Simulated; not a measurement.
Reactions of CH$_{7}$ClSiSn, SMILES `[CH3][SnH2][SiH2]Cl`.

Calculated with an electronic-structure code (gas phase, PBE0-D4/def2-TZVP geometries, no zero-point term in ΔE). CCSD(T)/CBS is the MP2 limit (def2-TZVPP, def2-QZVPP) plus CCSD(T) − MP2 in def2-TZVPP, frozen cores. This one scheme is used for every species, atoms too. Functionals use def2-TZVPP. No spin–orbit coupling; open shells (•) take unrestricted orbitals. Spin–orbit coupling would lower the free atoms: a little for C, Cl, Si; strongly for Sn. def2 core potentials past Kr. Bonds to Sn are less sure, by a few kJ/mol each and by 10 to 20 or more in all where they break to atoms, as the def2 sets lack core-valence functions. One conformer a species, not always the lowest.

```
                                                         reaction  CCSD(T)/CBS(def2) (kJ/mol)
           `[CH3][SnH2][SiH2]Cl` + H₂ → `[CH3][SnH2][SiH3]` + HCl                           ?
              `[CH3][SnH2][SiH2]Cl` → C• + Cl• + 7 H• + Si• + Sn•                        3339
         `[CH3][SnH2][SiH2]Cl` + H₂O → `[OH][SnH2][SiH2]Cl` + CH₄                           ?
          `[CH3][SnH2][SiH2]Cl` + H₂ → `[CH3][SnH3]` + `[SiH3]Cl`                           9
                 `[CH3][SnH2][SiH2]Cl` → `[CH3][SnH]([SiH3])[Cl]`                           ?
`[CH3][SnH2][SiH2]Cl` + `C=C=N` → `C=C=N[SiH2]Cl` + `[CH3][SnH3]`                         -43
     `[CH3][SnH2][SiH2]Cl` → `[CH2]` (triplet) + `Cl[SiH2][SnH3]`                         467
     `[CH3][SnH2][SiH2]Cl` + HCl → `[CH3][SnH2][Cl]` + `[SiH3]Cl`                         -74
              `[CH3][SnH2][SiH2]Cl` + H₂ → `Cl[SiH2][SnH3]` + CH₄                         -36
         `[CH3][SnH2][SiH2]Cl` + H₂O → `[CH3][SnH2][SiH2]O` + HCl                          19
```

Problem. Fill in the missing values. (Estimate.)

Solution. The calculation gave: `[CH3][SnH2][SiH2]Cl` + H₂ → `[CH3][SnH2][SiH3]` + HCl: +70.9 kJ/mol; `[CH3][SnH2][SiH2]Cl` + H₂O → `[OH][SnH2][SiH2]Cl` + CH₄: -28.2 kJ/mol; `[CH3][SnH2][SiH2]Cl` → `[CH3][SnH]([SiH3])[Cl]`: -14.7 kJ/mol.

Largest T1 diagnostic: 0.015, for `C=C=N`.

Wall times of runs on species here (2 to 12 atoms): PBE0-D4/def2-TZVPP single point (16 runs), 0.05 to 4.3 s each; CCSD(T)/def2-QZVPP single point (7 runs), 0.15 to 54 s each; PBE0-D4/def2-TZVP relaxation (16 runs), 0.15 to 49 s each; PBE0-D4/def2-TZVP vibrational analysis (12 runs), 0.15 s to 3 min each; MP2/def2-QZVPP single point (9 runs), 4.7 to 25 s each; CCSD(T)/def2-TZVPP single point (16 runs), 0.1 s to 4.6 min each. They ran on 2 to 4 threads of various AMD EPYC, Arm Neoverse and Intel Xeon processors (where recorded). Some hosts were shared, and the program was a development build.
